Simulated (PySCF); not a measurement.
# Working out the ionisation energy of Pu²⁺

Pu²⁺ [Rn] 5f6 (7F) → Pu³⁺ [Rn] 5f5 (high-spin determinant). All numbers are calculated (PySCF 2.14, the spin-free X2C one-electron Hamiltonian (Gaussian nucleus), in cc-pVDZ-X2C). Frozen: [Xe] 4f14 5d10. Energies in hartree (1 hartree = 27.21139 eV):

| part | Pu²⁺ (lower) | Pu³⁺ (upper) |
| --- | --- | --- |
| UHF | -29565.624643 | -29564.903767 |
| CCSD correlation | -0.381219 | -0.326716 |
| (T) | -0.011731 | -0.008679 |

Q: What does Hartree-Fock give?

A: (-29564.903767) − (-29565.624643) = 0.720876 hartree = 19.616 eV.

Q: What do CCSD and CCSD(T) give?

A: The CCSD correlation energies differ by 0.054503 hartree = 1.483 eV and the triples by 0.003052 hartree = 0.083 eV, so CCSD gives 21.099 eV and CCSD(T) 21.182 eV.

A first-order spin-orbit estimate adds -0.393 eV to CCSD(T) (valence), giving 20.789 eV against 21.1 ± 0.4 eV (semi-empirical (NIST evaluation); NIST Atomic Spectra Database, ionization energies).

One determinant mixes LS terms, so it does not stand for a single term.

A double-zeta basis recovers only part of the correlation energy.

What remains against the reference includes basis incompleteness, the frozen core and higher excitations.
